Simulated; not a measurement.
Consider the ligand exchange at a Ge–F bond: `N#[C][Ge]([F])([F])[F]` + HCl → `N#[C][Ge]([F])([F])[Cl]` + H–F.

Program: an electronic-structure code. Geometries: PBE0-D4/def2-TZVP. ΔE: electronic, gas phase. CCSD(T)/CBS adds triple-zeta CCSD(T) − MP2 to the extrapolated MP2 energy (def2 sets, frozen cores). This one scheme is used for every species. For Ge outer-core shells are correlated without core-valence functions, which leaves a few kJ/mol of doubt a bond. Scalar relativity is left out up to krypton.

```json
{"species": "`N#[C][Ge]([F])([F])[F]`", "CCSD(T)/CBS(def2) energy (Eh)": "-2468.33469"}
{"species": "HCl", "CCSD(T)/CBS(def2) energy (Eh)": "-460.38127"}
{"species": "`N#[C][Ge]([F])([F])[Cl]`", "CCSD(T)/CBS(def2) energy (Eh)": "-2828.32527"}
{"species": "H–F", "CCSD(T)/CBS(def2) energy (Eh)": "-100.39570"}
```

Task: Work out ΔE.

Result: ΔE = (-2828.32527) + (-100.39570) − (-2468.33469) − (-460.38127) = -0.00501 Eh = -13.2 kJ/mol.

Largest T1 diagnostic among the species: 0.013.

At CCSD(T), def2-SVP lies +14.7 kJ/mol from the extrapolated value and def2-TZVPP +6.0 kJ/mol. Leaving LDA and LC-ωPBE aside and taking each functional with its dispersion term where it has one, the values, not all of them listed here, spread over 12.0 kJ/mol, from HSE06-D4 to B97M-V. In def2-TZVPP, CCSD(T) changes the Hartree–Fock value by −7.1 kJ/mol (the triples alone add −1.7 kJ/mol) and MP2 changes it by −11.9 kJ/mol.

Wall times of runs on species here (2 to 6 atoms): PBE0-D4/def2-TZVPP single point (4 runs), 0.15 to 1.6 s each; PBE0-D4/def2-TZVP vibrational analysis (4 runs), 1.2 to 58 s each. They ran on 2 to 4 threads of Arm Neoverse V2 or Intel Xeon 6975P-C (where recorded). Some hosts were shared with other jobs. The program was a development build.
